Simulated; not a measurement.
Reactions of BrClF2Ge, SMILES `[F][Ge]([F])([Cl])[Br]`.

Calculated with an electronic-structure code (gas phase, PBE0-D4/def2-TZVP geometries, no zero-point term in ΔE). CCSD(T)/CBS is the MP2 limit (def2-TZVPP, def2-QZVPP) plus CCSD(T) − MP2 in def2-TZVPP, frozen cores. For Br, Ge, Se outer-core shells are correlated without core-valence functions, which leaves a few kJ/mol of doubt a bond. Scalar relativity is left out up to krypton. One conformer a species, not always the lowest.

Q: Order these by ΔE at CCSD(T)/CBS, lowest first. (An estimate is asked.)
A. `[F][Ge]([F])([Cl])[Br]` + `C=C([SiH3])[SeH]` → `[F][Ge]([F])([Cl])[SeH]` + `C=C([SiH3])Br`
B. `[F][Ge]([F])([Cl])[Br]` + `B[SiH2]Cl` → `[F][Ge]([F])([Cl])[Cl]` + `B[SiH2]Br`
C. `[F][Ge]([F])([Cl])[Br]` → `ClBr` + `[F][Ge][F]`
D. `[F][Ge]([F])([Cl])[Br]` + `F[C@H]1C[Si@@H]1F` → `[F][Ge]([F])([F])[Cl]` + `F[C@H]1C[Si@@H]1Br`
E. `[F][Ge]([F])([Cl])[Br]` + `[F][GeH]([SH])[Cl]` → `[F][Ge]([F])([SH])[Cl]` + `[F][GeH]([Cl])[Br]`

A: E (-5.4 kJ/mol), B (+7.3 kJ/mol), A (+22.7 kJ/mol), D (+47.7 kJ/mol), C (+300.8 kJ/mol).

Largest T1 diagnostic: 0.015, for `[F][Ge][F]`.

Wall times of runs on species here (2 to 10 atoms): PBE0-D4/def2-TZVPP single point (15 runs), 0.55 to 6 s each; PBE0-D4/def2-TZVP vibrational analysis (12 runs), 3.8 s to 3 min each. They ran on 2 to 4 threads of various AMD EPYC, Arm Neoverse and Intel Xeon processors (where recorded). Some hosts were shared, and the program was a development build.
